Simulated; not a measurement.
Program: an electronic-structure code.

The input (input.yaml):

```yaml
crystal:
  periodic: [false, false, false]
  atoms:
    - { symbol: B, position_ang: [-1.115088, -1.326521, 0.15563] }
    - { symbol: C, position_ang: [-0.245343, -0.210637, -0.353992] }
    - { symbol: "N", position_ang: [-0.190666, 0.170904, -1.727197] }
    - { symbol: Al, position_ang: [0.650155, -2.440047, 0.014783] }
    - { symbol: C, position_ang: [0.615817, 0.72699, 0.535007] }
    - { symbol: Si, position_ang: [-0.247219, 2.395994, 0.863722] }
    - { symbol: H, position_ang: [-1.82562, -1.861125, -0.621759] }
    - { symbol: H, position_ang: [-1.34788, -1.357188, 1.310033] }
    - { symbol: H, position_ang: [-0.639324, -0.511292, -2.393216] }
    - { symbol: H, position_ang: [0.732791, 0.524831, -2.101315] }
    - { symbol: H, position_ang: [1.501861, -2.713921, 1.242643] }
    - { symbol: H, position_ang: [1.053689, -3.046036, -1.31996] }
    - { symbol: H, position_ang: [0.800518, 0.232299, 1.508803] }
    - { symbol: H, position_ang: [1.607131, 0.921582, 0.068285] }
    - { symbol: H, position_ang: [-1.554058, 2.181672, 1.469869] }
    - { symbol: H, position_ang: [-0.39889, 3.133731, -0.384097] }
    - { symbol: H, position_ang: [0.583127, 3.178462, 1.773161] }
basis:
  gaussian: { orbitals: STO-3G }
hamiltonian:
  xc: revpbe
md:
  timestep: 2.0
  n_steps: 25
  ensemble: nve
  temperature: 700.0
  initial_velocities: maxwell_boltzmann
  seed: 367579
  dt: 0.5
scf:
  lower_state_search: "off"
```

Command:

```bash
$ dft run input.yaml --threads 1 --pin off --max-ram 2048MiB --backend cpu --events-out ev --progress --plain --runs-dir out
```

Task: Does this input run?

Result: The input was rejected before any iteration.

```
Error: YAML parse error: error: line 32 column 3: unknown field `dt`, expected one of timestep, n_steps, ensemble, temperature, temperature_schedule, friction, pressure, stress_2d, fix_cell, beads, quantum_up_to, nose_hoover, initial_velocities, initial_site_velocities, seed, constraints, density_extrapolation, masses
  --> <input>:32:3
   |
30 |   initial_velocities: maxwell_boltzmann
31 |   seed: 367579
32 |   dt: 0.5
   |   ^ unknown field `dt`, expected one of timestep, n_steps, ensemble, temperature, temperature_schedule, friction, pressure, stress_2d, fix_cell, beads, quantum_up_to, nose_hoover, initial_velocities, initial_site_velocities, seed, constraints, density_extrapolation, masses
33 | scf:
34 |   lower_state_search: "off"
```

Timing: the revPBE/STO-3G dynamics run behind this (17 atoms in its input) lasted 0.03 s of wall time on one thread of Arm Neoverse V1. The host was shared with other jobs. The program was a development build.
